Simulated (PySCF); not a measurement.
A calculated (LDA, PySCF 2.14, aug-cc-pVDZ-X2C, scalar relativity by spin-free X2C-1e) atom or ion has these occupied shells.

| shell | electrons | orbital energy (eV) | rms radius, mean of both spins (bohr) |
| --- | --- | --- | --- |
| 1s | 2 | -103581.5 | 0.0164 |
| 2s | 2 | -19042.5 | 0.0661 |
| 2p | 6 | -16175.6 | 0.0617 |
| 3s | 2 | -4733.5 | 0.169 |
| 3p | 6 | -3923.1 | 0.173 |
| 3d | 10 | -3118.7 | 0.158 |
| 4s | 2 | -1169.6 | 0.366 |
| 4p | 6 | -902.36 | 0.392 |
| 4d | 10 | -602.31 | 0.412 |
| 4f | 14 | -284.38 | 0.420 |
| 5s | 2 | -253.90 | 0.777 |
| 5p | 6 | -173.21 | 0.873 |
| 5d | 10 | -81.820 | 1.06 |
| 6s | 2 | -47.468 | 1.78 |
| 6p | 6 | -29.121 | 2.18 |

Task: Name the element and its charge.

Result: Ra²⁺ (radium, charge +2), in [Rn], closed-shell 1S.
